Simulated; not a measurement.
Q: The uranium ion U4+, configuration [Rn] 5f2 (the NIST ground configuration). All-electron calculation, Dirac Kohn-Sham, PBE, spin-unpolarised, spherical densities, finite nucleus; open shells are shared between the two j in proportion to 2j + 1; Fermi nuclear charge, rms radius 5.8571 fm. Program: a radial shooting solver on a logarithmic mesh with Libxc functionals. Some entries of the table are withheld. Estimate them.

orbital,occ.,eigenvalue (eV),r(max) (bohr)
1s1/2,2,-115683.9,0.008131
2s1/2,2,-21638.72,0.04858
2p1/2,2,-20889.50,0.03464
2p3/2,4,-17062.88,0.04357
3s1/2,2,-5491.476,(1)
3p1/2,2,-5145.709,0.1268
3p3/2,4,-4264.101,0.1446
3d3/2,4,-3708.055,0.1112
3d5/2,6,-3529.121,0.1159
4s1/2,2,(2),0.3051
4p1/2,2,-1271.111,0.3009
4p3/2,4,-1041.269,0.3354
4d3/2,4,(3),0.3231
4d5/2,6,(4),0.3331
4f5/2,6,-416.0062,0.2834
4f7/2,8,-404.9877,0.2878
5s1/2,2,-346.8759,0.6345
5p1/2,2,-285.8547,0.6527
5p3/2,4,-231.4135,0.7242
5d3/2,4,-141.4787,(5)
5d5/2,6,-133.3533,(6)
6s1/2,2,-83.7403,1.342
6p1/2,2,-65.4256,1.456
6p3/2,4,-55.5467,1.631
5f5/2,0.857143,-40.0852,1.032
5f7/2,1.14286,-39.1096,1.050

A: 
(1) 3s1/2 r(max) (bohr): 0.1371
(2) 4s1/2 eigenvalue (eV): -1427.893
(3) 4d3/2 eigenvalue (eV): -789.3067
(4) 4d5/2 eigenvalue (eV): -747.0149
(5) 5d3/2 r(max) (bohr): 0.7829
(6) 5d5/2 r(max) (bohr): 0.8063

The calculation behind this took 0.25 s of wall time on one thread (processor not recorded).
